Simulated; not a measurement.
Rf0.25+, configuration [Ne] 3s2 3p5.75 3d10 4s2 4p6 4d10 4f14 5s2 5p6 5d10 5f14 6s2 6p6 6d2 7s2 (fractional occupations, a model configuration). Calculated with a radial shooting solver on a logarithmic mesh with Libxc functionals: scalar-relativistic Kohn-Sham, r2SCAN, spin-unpolarised, spherical densities, finite nucleus; meta-GGA in the generalised Kohn-Sham scheme; Fermi nuclear charge, rms radius 5.95 fm (estimated from 0.836 A^(1/3) + 0.57 fm).

X-ray form factor f0, the Fourier transform of the density (f0(0) = 103.75):

| sin(theta)/lambda (1/angstrom) | f0 (electrons) |
|---|---|
| 0.05 | 102.294 |
| 0.1 | 98.638 |
| 0.15 | 94.024 |
| 0.2 | 89.174 |
| 0.25 | 84.329 |
| 0.3 | 79.591 |
| 0.4 | 70.793 |
| 0.5 | 63.265 |
| 0.6 | 57.028 |
| 0.8 | 47.548 |
| 1 | 40.741 |
| 1.25 | 34.450 |
| 1.5 | 29.485 |
| 2 | 21.680 |

Cost: the run behind this took 0.17 s of wall time on one thread (processor not recorded).
